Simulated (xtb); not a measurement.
Someone meant to run GFN2-xTB (xtb 6.7.1) on CCl3, charge +1, singlet, geometry from GFN2-xTB (a state made from the parent by changing its charge), atoms displaced at random by about 0.06 Å a coordinate.

The xtb input:
```
$ xtb mol.xyz --gfn 2 --chrg 1 --uhf 0 --opt --alpb chcll3 --json

# file mol.xyz
4

Cl    -1.14807107    -1.26849759     0.04286072
C     -0.04831319    -0.01047166     0.01963625
Cl     1.60690413    -0.29788789    -0.13713579
Cl    -0.54916966     1.57552538    -0.05155867
```

What the program printed (banner, timings and long lists left out):

```
   ID    Z sym.   atoms
    1   17 Cl     1, 3, 4
    2    6 C      2

           -------------------------------------------------
          |                Calculation Setup                |
           -------------------------------------------------

########################################################################
[ERROR] Program stopped due to fatal error
-2- Could not setup defaults
-1- solv_model_loadInternalParam: solvent: 'chcll3' is not parametrized
########################################################################
```

Task: Why isn't this the intended calculation, and what should change?

Result: The solvent name is misspelt. The program stops before any SCF cycle: `-1- solv_model_loadInternalParam: solvent: 'chcll3' is not parametrized`. Mend: a solvent from the ALPB list, or none as in the mended run.
```diff
-$ xtb mol.xyz --gfn 2 --chrg 1 --uhf 0 --opt --alpb chcll3 --json
+$ xtb mol.xyz --gfn 2 --chrg 1 --uhf 0 --opt --json
```
The mended run converges to -15.25621 Eh.
